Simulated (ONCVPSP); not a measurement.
**How hard is this S (Z = 16) ONCV potential?**

```
Element                 : sulfur
Generator               : ONCVPSP 4.0.1
Type                    : optimised norm-conserving Vanderbilt (ONCV)
Functional              : PW91
Relativity              : scalar-relativistic
Frozen core             : [Ne]
Valence charge          : 6
Reference configuration : 3s2 3p4
Partial waves           : 3s: rc 1.15 bohr, ncon 4, nbas 7, qcut 7.2 1/bohr, local; 3p: rc 1.55 bohr, ncon 5, nbas 9, qcut 6.1 1/bohr, 2 projectors, debl 2.2 Ha; d scattering state at 0.42 Ha: rc 1.15 bohr, ncon 3, nbas 7, qcut 7.3 1/bohr, 3 projectors, debl 0.6 Ha
Local potential         : the s channel
Core correction         : Teter function, fcfact 4.75, rcfact 1.5
```

Question: For each optimised wave give the share of its norm inside rc, the residual kinetic energy above qcut (Ha) and the cutoffs (Ha) for errors of 10, 1, 0.1 and 0.01 mHa per electron.

Answer:

```json
{"wave": "3s", "norm inside rc": "0.192", "residual KE": "1.1e-03", "10 mHa": "8.7", "1 mHa": "27.1", "0.1 mHa": "87.3", "0.01 mHa": "125.0"}
{"wave": "3p", "norm inside rc": "0.315", "residual KE": "1.7e-05", "10 mHa": "4.1", "1 mHa": "8.7", "0.1 mHa": "15.6", "0.01 mHa": "20.3"}
{"wave": "p projector 2", "norm inside rc": "0.102", "residual KE": "4.8e-04", "10 mHa": "5.4", "1 mHa": "10.3", "0.1 mHa": "110.9", "0.01 mHa": "137.5"}
{"wave": "d projector 1", "norm inside rc": "0.121", "residual KE": "1.5e-03", "10 mHa": "18.9", "1 mHa": "29.0", "0.1 mHa": "132.5", "0.01 mHa": "232.7"}
{"wave": "d projector 2", "norm inside rc": "0.100", "residual KE": "1.7e-03", "10 mHa": "19.6", "1 mHa": "28.7", "0.1 mHa": "125.2", "0.01 mHa": "251.5"}
{"wave": "d projector 3", "norm inside rc": "0.084", "residual KE": "2.2e-03", "10 mHa": "20.6", "1 mHa": "29.6", "0.1 mHa": "158.2", "0.01 mHa": "254.5"}
```

The occupied waves need 27 Ha and 87 Ha for 1 and 0.1 mHa. Note: no bound ghost flagged; GHOST(+) flagged for d at 134.6 eV.

Cost: the ONCVPSP run behind this took 3.3 s (wall time) on one thread (processor not recorded).
